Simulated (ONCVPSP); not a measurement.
**Np: one change to an ONCV potential, before and after**

ONCVPSP 4.0.1 input, shortened (lines: element, Z, core and valence counts, functional; n l f; lmax; l rc ep ncon nbas qcut; lloc lpopt rc5 dvloc0; l nproj debl; icmod fcfact rcfact), PBE, scalar-relativistic:

```
  Np 93.00   14    5        4      upf
    1    0    2.00
    2    0    2.00
    2    1    6.00
    3    0    2.00
    3    1    6.00
    3    2   10.00
    4    0    2.00
    4    1    6.00
    4    2   10.00
    4    3   14.00
    5    0    2.00
    5    1    6.00
    5    2   10.00
    6    0    2.00
    5    3    4.00
    6    1    6.00
    6    2    1.00
    7    0    1.00
    7    1    1.00
    3
    0    2.95    0.00    4    8    1.80
    1    3.45    0.00    4    7    4.30
    2    4.00    0.00    5   10    4.40
    3    1.70    0.00    3    8   11.90
    4    5    1.50    3.00
    0    2    1.80
    1    2    1.80
    2    2    0.90
    3    2    2.70
    3    5.00    1.00
```

All-electron outer shells of the reference configuration (PBE, scalar-relativistic, ld1.x):

```
shell  level (eV)  outermost node (bohr)  outermost maximum (bohr)
   5d     -106.09                   0.42                      0.78
   6s      -51.41                   0.76                      1.32
   6p      -25.44                   0.87                      1.58
   5f       -5.70                   0.43                      1.02
   7s       -5.18                   1.71                      3.38
   6d       -3.37                   1.05                      2.32
   7p       -1.80                   2.16                      4.79
```

Change: s: qcut 1.9.

Cutoffs: the cutoffs (Ha) at which the residual kinetic energy of the hardest occupied pseudo-wave falls to 1 and 0.1 mHa per electron; they do not see the model core or the augmentation charge, which bear on the density cutoff. Errors are all-electron minus pseudo energies relative to the spin-unpolarised reference configuration.

Problem. How do hardness, ghosts and transferability respond?

Solution. The potential gets neither clearly harder nor softer (45 Ha and 52 Ha → 45 Ha and 52 Ha); both files keep a bound ghost (s); the lowest positive-energy flag moves from none to s at 50.5 eV; the errors of the 4 common tests hardly move.

```tsv
quantity	base	changed
cutoff, loose	45 Ha	45 Ha
cutoff, tight	52 Ha	52 Ha
loose cutoff by channel	s 1.9 Ha, p 5.3 Ha, d 5.0 Ha, f 45 Ha	s 1.9 Ha, p 5.3 Ha, d 5.0 Ha, f 45 Ha
bound ghosts	s	s
GHOST(+) flags under 300 eV	none	s at 50.5 eV
error for 5f4 6p6 6d1 7s2 7p0, meV [ΔE -3.28 eV]	-2.1	-2.2
error for 5f4 6p6 6d1 7s1 7p0, meV [ΔE 3.54 eV]	-1.8	-1.8
error for 5f4 6p6 6d1 7s0 7p0, meV [ΔE 15.79 eV]	-4.5	-4.7
error for 5f4 6p6 6d0 7s0 7p0, meV [ΔE 34.14 eV]	+26	+26
s: phases at 3.00 bohr within 0.05 rad from the reference energy up to (Ha; the scan ends near 5)	1.9	1.8
p: phases at 3.51 bohr within 0.05 rad from the reference energy up to (Ha; the scan ends near 5)	1.7	1.7
d: phases at 4.07 bohr within 0.05 rad from the reference energy up to (Ha; the scan ends near 5)	2.2	2.2
f: phases at 1.73 bohr within 0.05 rad from the reference energy up to (Ha; the scan ends near 5)	to the end of the scan	to the end of the scan
rms error of d²Exc/dni dnj with the model core, mHa	3.11	3.11
```

 A true bound ghost makes a file unfit for plane-wave use even where its test errors are small: the radial tests pick states by their node count and pass the ghost by.

The phases are scanned on a grid, which can step over a narrow ghost, so a range of agreement may be shorter than given.

Cost: of two timed runs behind this, the shorter took 12 s of wall time and the longer 13 s, on one thread (processor not recorded).
